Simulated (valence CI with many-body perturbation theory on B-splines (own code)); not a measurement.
# Ts LII: calculated level list

Level of theory: relativistic CI+MBPT: six valence electrons over a frozen Dirac-Fock core [Kr] 4d10 4f14, radial functions for each j: 9 s, 9 p, 8 d, 6 f, 3 g, 1 h, with the one-electron correlation potential Σ1, the two-electron term Σ2, the three-electron term Σ3, Breit, model QED; selected CI, second order for the rest, scaled by the run's own slope (own B-spline code, finite nucleus).

No measured spectrum was set against this ion. As an estimate, large intervals hold to a few tenths of a per cent, small ones and those within an open d or f shell to about a per cent. The list stops below the first excitations out of the core. The start configuration was taken from a lighter ion of the sequence.

Levels 1 to 14 of 14, with energies above the lowest level, (5s^2 5p1/2^2 5p3/2^2) J=2. "Leading %" is the weight of the configuration and term that name the level; weights of strongly mixed levels are sums over their largest components and can fall short, so below about 35 % the name and the second component can differ from the true leading terms, or belong to a minority configuration. In the jj column 3d3/2^4 stands for four electrons in 3d with j = 3/2. Lifetimes count E1, E2, E3, M1 and M2 decay at the calculated energies, and are blank where another channel may lead or the interval is too uncertain; long ones can be off by a factor of two.

| No. | Configuration | Term | J | E (× 10³ cm⁻¹) | Leading % | Leading jj | Lifetime |
| --- | --- | --- | --- | --- | --- | --- | --- |
| 1 | 5s²5p⁴ | ³P | 2 | 0.00 | 67 | 5s^2 5p1/2^2 5p3/2^2 (100 %) |  |
| 2 | 5s²5p⁴ | ¹S | 0 | 67.91 | 66 | 5s^2 5p1/2^2 5p3/2^2 (100 %) | 156 ms |
| 3 | 5s²5p³5d | ³D° | 2 | 1493.4 | 33 | 5s^2 5p1/2^2 5p3/2 5d3/2 (100 %) | 22.2 ps |
| 4 | 5s²5p³5d | ³P° | 0 | 1513.5 | 65 | 5s^2 5p1/2^2 5p3/2 5d3/2 (100 %) | 32.0 s |
| 5 | 5s²5p³5d | ³D° | 1 | 1523.2 | 35 | 5s^2 5p1/2^2 5p3/2 5d3/2 (99 %) | 8.99 ps |
| 6 | 5s²5p³5d | ³F° | 3 | 1525.1 | 28 | 5s^2 5p1/2^2 5p3/2 5d3/2 (99 %) | 89.4 ps |
| 7 | 5s²5p³5d | ³F° | 4 | 1963.6 | 52 | 5s^2 5p1/2^2 5p3/2 5d5/2 (100 %) | 1.01 μs |
| 8 | 5s²5p³5d | ³D° | 2 | 2001.7 | 34 | 5s^2 5p1/2^2 5p3/2 5d5/2 (99 %) | 1.36 ps |
| 9 | 5s²5p³5d | ³D° | 3 | 2076.5 | 47 | 5s^2 5p1/2^2 5p3/2 5d5/2 (99 %) | 497 fs |
| 10 | 5s²5p³5d | ³D° | 1 | 2104.5 | 32 | 5s^2 5p1/2^2 5p3/2 5d5/2 (99 %) | 806 fs |
| 11 | 5s²5p⁴ | ³P | 1 | 2901.3 | 99 | 5s^2 5p1/2 5p3/2^3 (99 %) | 1.76 ns |
| 12 | 5s²5p⁴ | ¹D | 2 | 2929.7 | 67 | 5s^2 5p1/2 5p3/2^3 (99 %) | 1.94 ns |
| 13 | 5s²5p²5d² | ³F | 2 | 3011.1 | 41 | 5s^2 5p1/2^2 5d3/2^2 (99 %) | 7.74 ps |
| 14 | 5s²5p²5d² | ³P | 0 | 3078.9 | 59 | 5s^2 5p1/2^2 5d3/2^2 (99 %) | 6.21 ps |

The ionisation energy to 5s²5p³ ²P°3/2 of the next ion comes out as 2299.8 eV. All 14 levels together are meant to be complete up to 3285.2 × 10³ cm⁻¹.

Timing: the calculation behind this took 8.8 min of wall time on one thread of Intel Xeon at 2.3 GHz. The host was shared with other jobs.
